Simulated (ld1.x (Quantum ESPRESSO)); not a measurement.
**Logarithmic derivatives: Ni (Z = 28), RRKJ**

```
Element                 : nickel
Generator               : ld1.x (Quantum ESPRESSO) 7.5
Type                    : norm-conserving RRKJ (Kleinman–Bylander form)
Functional              : PBEsol
Relativity              : scalar-relativistic
Frozen core             : [Ar]
Valence charge          : 10
Reference configuration : 3d8.5 4s1.5 4p0
Partial waves           : 4p (bound, empty): rc 2.10 bohr; 3d (bound): rc 1.55 bohr; 4s (bound): rc 2.20 bohr
Local potential         : the s channel
Core correction         : a·sin(br)/r model core inside 0.95 bohr
rho0                    : 0.001
```

The phase is arctan(r·u′/u) with u = r·R(r), unwrapped; energies in Ry, scanned from -2 to 5 Ry. A pole is an energy at which the radial function vanishes at the test radius. The pseudo phase is shifted by a multiple of π to meet the all-electron one at the reference energy, and phase errors are pseudo minus all-electron; the curves can meet again beyond the range given. Levels narrower than the energy grid can be missing from the lists of poles.

```csv
channel,radius (bohr),reference energy (Ry),"poles, all-electron","poles, pseudo",unbroken range about the reference energy with phases within 0.05 rad,phase error 1 Ry above the reference energy (rad)
s,2.40,-0.37,1.93,1.80,below 3.2,-0.006
p,2.40,-0.07,3.07,3.03,the whole range,-0.006
d,2.40,-0.49,-0.34,-0.33,below 0.7,+0.037
```

Phases in the s channel:

| E (Ry) | all-electron | pseudo |
| --- | --- | --- |
| -2.00 | 1.174 | 1.172 |
| -1.76 | 1.129 | 1.127 |
| -1.52 | 1.068 | 1.066 |
| -1.28 | 0.982 | 0.980 |
| -1.04 | 0.851 | 0.849 |
| -0.80 | 0.638 | 0.636 |
| -0.56 | 0.281 | 0.280 |
| -0.32 | -0.231 | -0.231 |
| -0.08 | -0.707 | -0.708 |
| 0.16 | -1.014 | -1.017 |
| 0.40 | -1.197 | -1.202 |
| 0.64 | -1.313 | -1.320 |
| 0.88 | -1.392 | -1.400 |
| 1.12 | -1.450 | -1.459 |
| 1.36 | -1.495 | -1.506 |
| 1.60 | -1.530 | -1.544 |
| 1.84 | -1.561 | -1.576 |
| 2.08 | -1.587 | -1.606 |
| 2.32 | -1.611 | -1.633 |
| 2.56 | -1.633 | -1.661 |
| 2.80 | -1.654 | -1.689 |
| 3.04 | -1.675 | -1.719 |
| 3.28 | -1.696 | -1.754 |
| 3.52 | -1.719 | -1.795 |
| 3.76 | -1.743 | -1.848 |
| 4.00 | -1.771 | -1.921 |
| 4.24 | -1.802 | -2.032 |
| 4.48 | -1.839 | -2.222 |
| 4.72 | -1.886 | -2.591 |
| 4.96 | -1.946 | -3.243 |

The calculation behind this needed 1.1 s of wall time on one thread (processor not recorded).
